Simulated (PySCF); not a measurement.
## Exact mass, isotope pattern and composition

Species: `c1oc(cc1)C([O])=O` [radical].

All values are calculated from tables of isotopes.

(1) Molar mass and exact mass?

(2) Work out the cluster of the singly charged cation M+, one line a nominal mass.

(3) How much CO2 and H2O would complete combustion of 2.00 mg give?

(4) Give the mass fraction of each element.

(5) Count the protons, neutrons and electrons of the monoisotopic species, and give its exact less its nominal mass.

(6) What share of all molecules is the monoisotopic species?

## Answers

(1) For C5H3O3, with standard atomic weights, 3 × 15.999 + 5 × 12.011 + 3 × 1.008 = 111.076 g/mol. From the most abundant isotopes (16O, 12C, 1H), 3 × 15.994915 + 5 × 12.000000 + 3 × 1.007825 = 111.0082 u.

(2) 
| nominal mass | m/z (centroid) | relative intensity |
| --- | --- | --- |
| 111 | 111.0077 | 100.0 |
| 112 | 112.0111 | 5.6 |
| 113 | 113.0123 | 0.7 |

Cut off at 0.1 %. One electron mass, 0.00055 u, is taken off.

(3) 18.01 μmol of compound give 3.96 mg CO2 and 0.49 mg H2O.

(4) O 43.21 %, C 54.07 %, H 2.72 %.

(5) 57 protons, 54 neutrons and 57 electrons; 111.0082 − 111 = +0.0082 u.

(6) 0.99757^3 × 0.9893^5 × 0.999885^3 = 94.04 %.

The calculation behind this (11 atoms in its input) needed 2.7 min of wall time on one thread (processor not recorded).
